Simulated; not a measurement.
All-electron atom: the neodymium ion Nd44+ in [He] 2s2 2p5.5 3s2 3p4 4p0.5 (fractional occupations, a model configuration).

Calculated with a radial shooting solver on a logarithmic mesh with Libxc functionals: Dirac Kohn-Sham, SOGGA, spin-unpolarised, spherical densities, point nucleus; open shells fill j = l - 1/2 first.

Energy parts (hartree):
part                       energy
total                  -7731.7265
kinetic                 8472.6634
electron-nucleus      -17041.2638
Hartree                  958.3586
exchange-correlation    -121.4847

Orbitals (lengths in bohr, moments of r in powers of bohr; <r^-3> diverges for s and p1/2; r(max) is where P^2 peaks):
1s1/2: occ. 2; eigenvalue (hartree) -1700.727; <r^2> 0.0007596; r(max) 0.01510; <1/r> 66.06
2s1/2: occ. 2; eigenvalue (hartree) -359.7073; <r^2> 0.01161; r(max) 0.08506; <1/r> 15.87
2p1/2: occ. 2; eigenvalue (hartree) -347.4319; <r^2> 0.008449; r(max) 0.06456; <1/r> 15.81
2p3/2: occ. 3.5; eigenvalue (hartree) -327.7440; <r^2> 0.009615; r(max) 0.06987; <r^-3> 8196; <1/r> 14.23
3s1/2: occ. 2; eigenvalue (hartree) -140.0944; <r^2> 0.06656; r(max) 0.2292; <1/r> 6.366
3p1/2: occ. 2; eigenvalue (hartree) -135.5297; <r^2> 0.06044; r(max) 0.2146; <1/r> 6.301
3p3/2: occ. 2; eigenvalue (hartree) -130.5483; <r^2> 0.06530; r(max) 0.2242; <r^-3> 2146; <1/r> 5.883
3d3/2: occ. 0; eigenvalue (hartree) -124.0388; <r^2> 0.04868; r(max) 0.1736; <r^-3> 376.6; <1/r> 5.766
3d5/2: occ. 0; eigenvalue (hartree) -122.8323; <r^2> 0.04997; r(max) 0.1763; <r^-3> 340.3; <1/r> 5.659
4s1/2: occ. 0; eigenvalue (hartree) -73.34480; <r^2> 0.2331; r(max) 0.4587; <1/r> 3.337
4p1/2: occ. 0.5; eigenvalue (hartree) -71.37937; <r^2> 0.2254; r(max) 0.4491; <1/r> 3.304
4p3/2: occ. 0; eigenvalue (hartree) -69.48110; <r^2> 0.2383; r(max) 0.4631; <r^-3> 828.0; <1/r> 3.142

The highest occupied level is 4p1/2 at -1942.3 eV. The configuration is held as typed, so some empty levels lie below it. The density falls to 0.001 e/bohr^3 at r = 0.94 bohr. Summed over all electrons, <r^2> = 0.5726 bohr^2, which gives a Langevin (diamagnetic) susceptibility term of -0.454 x 10^-6 cm^3/mol.

The run behind this took 0.1 s (wall time) on one thread (processor not recorded).
